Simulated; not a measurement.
Gas-phase electronic energies from the program, PBE0-D4/def2-TZVP geometries. CCSD(T)/CBS is the MP2 limit (def2-TZVPP, def2-QZVPP) plus CCSD(T) − MP2 in def2-TZVPP, frozen cores. Functionals use def2-TZVPP. B3LYP here is the variant with VWN-RPA as its local correlation; programs differ in this. Each species was taken in one conformer, which may not be the lowest.

Reaction (cleavage of the Si–Si bond): `O[SiH]([SiH3])[O][AlH2]` + `NC(=O)S` → `O=C(S)N[SiH3]` + `O[SiH2][O][AlH2]`

| level | ΔE (kJ/mol) | difference from CCSD(T)/CBS |
| --- | --- | --- |
| PBE-D4 | -39.4 | 25.5 |
| r2SCAN-D4 | -54.5 | 10.4 |
| PBE0-D4 | -45.8 | 19.1 |
| B3LYP-D4 | -57.5 | 7.4 |
| ωB97X-V | -58.3 | 6.6 |
| PBE | -39.6 | 25.3 |
| r2SCAN | -54.6 | 10.3 |
| PBE0 | -46.2 | 18.7 |
| MP2/def2-TZVPP | -74.2 | -9.3 |
| SCS-MP2/def2-TZVPP | -75.8 | -10.9 |
| CCSD/def2-TZVPP | -66.7 | -1.8 |
| CCSD(T)/def2-TZVPP | -65.7 | -0.8 |
| MP2/def2-QZVPP | -74.4 | -9.5 |
| SCS-MP2/def2-QZVPP | -75.7 | -10.8 |
| MP2/CBS(def2) | -73.4 | -8.5 |
| CCSD/CBS(def2) | -65.9 | -1.0 |
| CCSD(T)/CBS | -64.9 | 0 |

Largest T1 diagnostic among the species: 0.015.

From PBE to PBE0 (25 % exact exchange), in def2-TZVPP and without D4, ΔE moves by −6.6 kJ/mol.

CCSD(T)/CBS has its own doubt, a few kJ/mol and more with outer-core shells, so smaller differences from it don't rank the levels.

Wall-clock times of runs on species here (7 to 12 atoms): PBE-D4/def2-TZVPP single point (4 runs), 1.8 to 3.3 s each; r2SCAN-D4/def2-TZVPP single point (4 runs), 3.5 to 6.5 s each; MP2/def2-QZVPP single point (4 runs), 11 to 30 s each; PBE0-D4/def2-TZVP vibrational analysis (3 runs), 62 s to 3.4 min each. They ran on 2 to 4 threads of Arm Neoverse V1 or Arm Neoverse V2. The hosts were shared, and the program was a development build.
